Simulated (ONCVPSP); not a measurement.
Pseudopotential generation for radium: ONCV, PBE, scalar-relativistic.

```
Element                 : Ra
Generator               : ONCVPSP 4.0.1
Type                    : optimised norm-conserving Vanderbilt (ONCV)
Functional              : PBE
Relativity              : scalar-relativistic
Frozen core             : [Xe] 4f14 5d10
Valence charge          : 10
Reference configuration : 6s2 6p6 (charge +2)
Partial waves           : 6s: rc 2.65 bohr, ncon 5, nbas 9, qcut 3.6 1/bohr, 3 projectors, debl 1.7 Ha; 6p: rc 2.60 bohr, ncon 4, nbas 8, qcut 6.6 1/bohr, 1 projector; d scattering state at 0.39 Ha: rc 2.55 bohr, ncon 3, nbas 8, qcut 3.8 1/bohr, 1 projector
Local potential         : polynomial inside 2.10 bohr (lpopt 5, dvloc0 3 Ha)
Core correction         : polynomial model core, fcfact 0.2
```

In the s channel the program set the typed energies aside and used -1.736, 0.050, 1.750 Ha. In the d channel the program set the typed energies aside and used 0.050 Ha.

Poles of the logarithmic derivatives, all-electron (AE) and pseudo (PS). s: poles at -1.6, 2.3 (AE) and -1.6, 2.3 (PS) Ha. p: poles at -0.6, 3.6 (AE) and -0.5, 4.8 (PS) Ha. d: poles at 0.9 (AE) and 0.8, 4.1 (PS) Ha. Test radii: s 2.68, p 2.63, d 2.59 bohr.

* Cutoffs needed: 11 Ha and 28 Ha (the cutoffs (Ha) at which the residual kinetic energy of the hardest occupied pseudo-wave falls to 1 and 0.1 mHa per electron)
* Ghost test: no bound ghost flagged; GHOST(+) flagged for s at 166.9 eV
* Configuration tests: 4 of 4 tests not solved or not reliable
* rms error of d²Exc/dni dnj: 8.51 mHa without and 1.71 mHa with the model core

The ONCVPSP run behind this took 4 s on one thread (processor not recorded).
